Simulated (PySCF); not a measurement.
## Spinor energies of At(40+) (astatine, charge +40)

Start: [Kr] 4d9; 4d3/2 filled at m_j = -1/2, +1/2, +3/2; 4d5/2 filled at m_j = -5/2, -3/2, -1/2, +1/2, +3/2, +5/2. Calculated with PySCF 2.14 in an uncontracted even-tempered set (16 s from 4.8 bohr⁻², ratio 2.8; 14 p from 6.2 bohr⁻², ratio 2.8; 9 d from 6.2 bohr⁻², ratio 2.8; 3 f from 28 bohr⁻², ratio 3): generalised Hartree-Fock with the X2C-1e Hamiltonian and a Gaussian nucleus; one run each with spin-orbit coupling (SO) screened by Boettger's factors, then bare. This is a chosen level, not necessarily the ground level.

| spinor shell | electrons | ε, screened SO (eV) | ε, bare SO (eV) | weight of nominal j (bare SO) | rms radius, bare SO (bohr) |
| --- | --- | --- | --- | --- | --- |
| 1s1/2 | 2 | -97964.3 | -97961.6 | 1.000 | 0.0172 |
| 2s1/2 | 2 | -19336.9 | -19336.0 | 1.000 | 0.0695 |
| 2p1/2 | 2 | -18635.7 | -18693.7 | 1.000 | 0.0584 |
| 2p3/2 | 4 | -16033.8 | -16017.6 | 1.000 | 0.0673 |
| 3s1/2 | 2 | -6078.9 | -6078.7 | 1.000 | 0.176 |
| 3p1/2 | 2 | -5765.8 | -5778.9 | 1.000 | 0.167 |
| 3p3/2 | 4 | -5162.2 | -5158.5 | 1.000 | 0.184 |
| 3d3/2 | 4 | -4661.8 | -4672.4 | 1.000 | 0.160 |
| 3d5/2 | 6 | -4537.0 | -4530.5 | 1.000 | 0.165 |
| 4s1/2 | 2 | -2596.6 | -2596.5 | 1.000 | 0.364 |
| 4p1/2 | 2 | -2450.9 | -2455.0 | 1.000 | 0.364 |
| 4p3/2 | 4 | -2268.7 | -2267.6 | 1.000 | 0.396 |
| 4d3/2 | 3 | -2048.8 | -2052.0 | 0.999 | 0.381 |
| 4d5/2 | 6 | -2011.6 | -2009.7 | 1.000 | 0.390 |

| quantity | screened SO | bare SO |
| --- | --- | --- |
| E (hartree) | -21929.43919 | -21932.15356 |
| M_J | 3/2 | 3/2 |
| ⟨J²⟩ | 3.750 | 3.750 |
| ⟨L²⟩ | 6.158 | 6.168 |
| ⟨S²⟩ | 0.907 | 0.918 |

Each row is a mean over spinors that exchange with the open shell spreads, by up to 15.202 eV (4p1/2).

Breit and QED terms are absent; they matter most for the inner s and p1/2 levels.

Densities and radii are taken from the X2C orbitals without a picture-change correction, which distorts them close to the nucleus.
